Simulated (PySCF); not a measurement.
C₃H₅F₃O.
SMILES: `CO[C@H](F)C(F)F`

Jobs on this species (12 atoms, 58 electrons) with PySCF (density fitting). Hardware of each: one thread of an Arm Neoverse V2, no GPU, shared host. Times come from a shared host and carry two figures at best. Peak memory is the resident size of the whole Python process, interpreter and libraries included.

| level and settings | work | basis functions | SCF cycles | wall time | peak memory |
| --- | --- | --- | --- | --- | --- |
| delta-SCF UKS B3LYP, pcX-2 on the ionised atom, pcseg-1 elsewhere, spin-free X2C | ΔSCF core ionisation, 7 holes | 154 | ? | ? | ? |
| delta-SCF UKS HF, pcX-2 on the ionised atom, pcseg-1 elsewhere, spin-free X2C | ΔSCF core ionisation, 7 holes | 154 | ? | ? | ? |
| delta-SCF UKS SCAN, def2-TZVP on the ionised atom, pcseg-1 elsewhere, spin-free X2C | ΔSCF core ionisation, 7 holes | 140 | ? | ? | ? |
| delta-SCF UKS PBE, pcX-2 on the ionised atom, pcseg-1 elsewhere, spin-free X2C | ΔSCF core ionisation, 7 holes | 154 | 117 | 23 s | 0.53 GiB |
| delta-SCF UKS SCAN, pcX-2 on the ionised atom, pcseg-1 elsewhere, spin-free X2C | ΔSCF core ionisation, 7 holes | 154 | 123 | 40 s | 0.59 GiB |
| delta-SCF UKS SCAN, pcX-1 on the ionised atom, pcseg-1 elsewhere, spin-free X2C | ΔSCF core ionisation, 7 holes | 133 | 121 | 35 s | 0.53 GiB |
| delta-SCF UKS SCAN, pcX-2 on the ionised atom, pcseg-1 elsewhere, non-relativistic | ΔSCF core ionisation, 7 holes | 154 | 123 | 44 s | 0.54 GiB |
| PBE0-D3(BJ)/def2-SVP, grid level 1 | geometry optimisation from a GFN2-xTB start shaken at random | 123 | 79 | 56 s | 0.51 GiB |
| delta-SCF UKS PBE0, pcX-2 on the ionised atom, pcseg-1 elsewhere, spin-free X2C | ΔSCF core ionisation, 7 holes | 154 | 109 | 46 s | 0.59 GiB |

**Question.** Fill in the missing figures.

**Answer.** 
- delta-SCF UKS B3LYP, pcX-2 on the ionised atom, pcseg-1 elsewhere, spin-free X2C; ΔSCF core ionisation, 7 holes: 48 s, 0.62 GiB, 109 SCF cycles
- delta-SCF UKS HF, pcX-2 on the ionised atom, pcseg-1 elsewhere, spin-free X2C; ΔSCF core ionisation, 7 holes: 29 s, 0.53 GiB, 102 SCF cycles
- delta-SCF UKS SCAN, def2-TZVP on the ionised atom, pcseg-1 elsewhere, spin-free X2C; ΔSCF core ionisation, 7 holes: 42 s, 0.53 GiB, 123 SCF cycles

**Question.** What do all jobs in the table cost together?

**Answer.** About 6.0 min; the longest takes about 15 % of that, and about 2.4 times as long as the shortest.
